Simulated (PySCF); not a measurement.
## NMR parameters of Au(PF3)(CN)

Au(PF3)(CN), CAuF3NP, point group C3v.

Geometry:
```csv
atom,x (Å),y (Å),z (Å)
Au1,-0.004,0.019,-0.863
P2,-0.003,-0.031,1.383
F3,-1.116,0.779,2.136
F4,1.271,0.508,2.123
F5,-0.155,-1.423,2.091
C6,0.002,0.065,-2.853
N7,0.005,0.083,-4.016
```

GIAO calculations in PySCF 2.14.0 with density-fitted response routines on the PBE0-D3(BJ)/def2-SVP structure: isolated species, scalar relativity only through the core potential, equivalent atoms averaged; basis pcSseg-1 (def2-TZVP on Au).

(1) Give the isotropic shieldings (ppm) with B3LYP, PBE0.

(2) And the chemical shifts, against references computed in the same way?

(3) Which part of the shielding of P2 depends on the functional?

Answers

(1) 
| atoms | environment | B3LYP | PBE0 |
| --- | --- | --- | --- |
| P2 | phosphorus bonded to Au, 3 F | 187.0 | 203.1 |
| F3/F4/F5 | fluorine bonded to P | 200.5 | 205.0 |
| N7 | nitrogen bonded to C | -85.2 | -82.3 |
| C6 | carbon bonded to Au, N | 50.9 | 54.2 |
| HOMO–LUMO gap (eV) | – | 6.20 | 6.67 |

(2) 
```tsv
atoms	nucleus, reference	B3LYP	PBE0
P2	³¹P, H3PO4	110.4	107.0
F3/F4/F5	¹⁹F, CFCl3	-28.6	-27.7
N7	¹⁵N, NH3	348.7	347.9
C6	¹³C, TMS	128.4	130.2
```

(3) Diamagnetic: B3LYP 960, PBE0 960 ppm; paramagnetic: B3LYP -773, PBE0 -757 ppm. The diamagnetic part, set mainly by inner electrons, hardly moves; the paramagnetic part goes with low-lying magnetically allowed excitations and carries the spread.

Au is described by an effective core potential, so it has no shielding of its own here; spin–orbit effects on the atoms bonded to it, which can be large, are absent, and the values of these neighbours are rough. Unscaled 19F shifts against computed CFCl3 carry errors that often reach 10 to 50 ppm. Experimental scales use liquid or dissolved standards, which lie at an offset from isolated NH3 (liquid NH3: subtract about 20 ppm) and H3PO4. Unscaled 15N shifts of sp2 nitrogen come out 20 to 40 ppm too high even then.

Wall time of the runs with 7 atoms in the input: B3LYP/pcSseg-1 Au:def2-TZVP NMR shielding, 14 s; PBE0/pcSseg-1 Au:def2-TZVP NMR shielding, 14 s. They ran on one thread (processor not recorded). Each time covers all that its run computed.
